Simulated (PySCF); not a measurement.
Relativistic terms along the 2-electron series

Hartree-Fock calculated with PySCF 2.14 for the closed shells 1s1/2, each ion in its own even-tempered s, p basis with a Gaussian nucleus. DC is four-component Dirac-Coulomb; Gaunt and Breit enter at first order (for levels, after relaxing the spinors in their mean field); X2C-1e keeps the bare 1/r₁₂; QED is absent.

```csv
ion,E(DC) (hartree),DC − non-relativistic (hartree),X2C-1e − DC (hartree),Gaunt (hartree),Breit (hartree)
Ne(8+),-93.983,-0.1217,0.006036,0.01211,0.01211
Ti(20+),-473.388,-3.029,0.06759,0.1368,0.1368
As(31+),-1084.283,-15.81,0.2320,0.4730,0.4730
Rh(43+),-2053.470,-56.52,0.6006,1.228,1.228
Ba(54+),-3241.571,-140.6,1.192,2.423,2.423
Ho(65+),-4748.015,-301.0,2.132,4.270,4.270
Pt(76+),-6618.428,-583.6,3.586,6.974,6.974
Pa(89+),-9394.298,-1171,6.356,11.66,11.66
Sg(104+),-13601.994,-2434,12.19,19.99,19.99
```

Task: With what power of Z does each term grow between Z = 22 and Z = 106?

Result: DC − non-relativistic: 4.25; X2C-1e − DC: 3.30; Gaunt: 3.17; Breit: 3.17. One-electron relativistic terms scale as Z⁴α² at low Z and faster as Zα grows; two-electron ones (picture change, Gaunt, Breit) as Z³α².

Cost: 9 timed runs behind this took 54 s to 2.4 min of wall time each (median 73 s), on one thread of various Arm Neoverse and Intel Xeon processors. The hosts were shared, so the times are rough.
